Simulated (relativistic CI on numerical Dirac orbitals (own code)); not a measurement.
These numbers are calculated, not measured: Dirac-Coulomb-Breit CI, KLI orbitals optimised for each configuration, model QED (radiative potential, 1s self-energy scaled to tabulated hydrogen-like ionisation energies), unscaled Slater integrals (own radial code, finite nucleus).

CI space (outside the closed core [Xe] 4f14): 5d10.5f.6s2, 5d10.5f2.6s, 5d10.5f.6s.6p, 5d10.6s2.6p, 5d10.6s.6p2, 5d10.5f.6s.6d, 5d10.6s2.5g, 5d9.5f2.6s2, 5d10.6s2.6d, 5d10.5f2.6d, 5d10.5f.6s.6f, 5d10.5f.6p.6d, 5d10.5f2.5g, 5d10.6s2.7s, 5d10.5f.6s.6g, 5d10.5f.6s.5g, 5d10.5f.5g.6p, 5d10.6s2.6f, 5d10.6s.6p.6f, 5d10.6s.6d2, 5d10.5f.6s.7s, 5d9.5f.6s2.5g, 5d10.6s2.7p, 5d10.5f3, 5d9.5f4, 5d10.5f.6p2, 5d10.6p3, 5d10.5g.6p2, 5d9.5f2.6p2, 5d10.5f2.6p, 5d9.5f3.6p, 5d10.6s.6p.6d, 5d10.6p2.6d, 5d10.6p.6d2, 5d10.6s.5g.6p, 5d10.5g.6p.6d. Double excitations out of closed p, d and f shells are left out; levels of such configurations are missing from the list, as are those of other unlisted configurations, and high levels can miss mixing partners. Some configurations lack a partner that the ground configuration has and come out too high, among them 5d10.6s2.7s, 5d10.6s2.6f, 5d9.5f.6s2.5g, 5d10.6s2.7p.

At this charge transitions that keep the count of f electrons are usually good to a few per cent. Terms inside the open d or f shell come out 10 to 20 % too wide with unscaled integrals. Levels that differ in their count of f electrons can be misplaced by several ten thousand cm⁻¹, since the correlation energy of f electrons is missing or only estimated; rates across such gaps can be off by orders of magnitude.

Outline of the computed level scheme of Md XXI. Lowest level of each configuration: 5d10.5f.6s2 2F°_5/2 at 0.0000 eV; 5d10.5f2.6s 4H_7/2 at 15.3469 eV; 5d10.6s2.6p 2P°_1/2 at 16.0804 eV; 5d10.5f.6s.6p 4G_5/2 at 29.9076 eV; 5d10.5f3 4I°_9/2 at 35.1475 eV.

Some strong electric-dipole decays among the lowest 45 levels: 5d10.5f.6s.6p 2G_7/2 → 5d10.5f.6s2 2F°_7/2 (4.5e+09 s⁻¹); 5d10.5f.6s.6p 4G_9/2 → 5d10.5f.6s2 2F°_7/2 (4.0e+09 s⁻¹); 5d10.5f.6s.6p 2D_5/2 → 5d10.5f.6s2 2F°_5/2 (3.9e+09 s⁻¹); 5d10.5f.6s.6p 2D_5/2 → 5d10.5f.6s2 2F°_7/2 (3.8e+09 s⁻¹); 5d10.5f.6s.6p 4G_7/2 → 5d10.5f.6s2 2F°_5/2 (3.6e+09 s⁻¹); 5d10.5f.6s.6p 4F_3/2 → 5d10.5f.6s2 2F°_5/2 (3.5e+09 s⁻¹); 5d10.5f.6s.6p 4G_5/2 → 5d10.5f.6s2 2F°_5/2 (4.3e+08 s⁻¹); 5d10.5f.6s.6p 4D_7/2 → 5d10.5f.6s2 2F°_7/2 (4.2e+08 s⁻¹).

LS names give the leading component of a level, which can be under half, so a name can repeat, a term be missing and a line seem to break the LS rules.

Time and hardware: the run behind this needed 13 s of wall time on one thread of Arm Neoverse V1. The host was shared with other jobs.
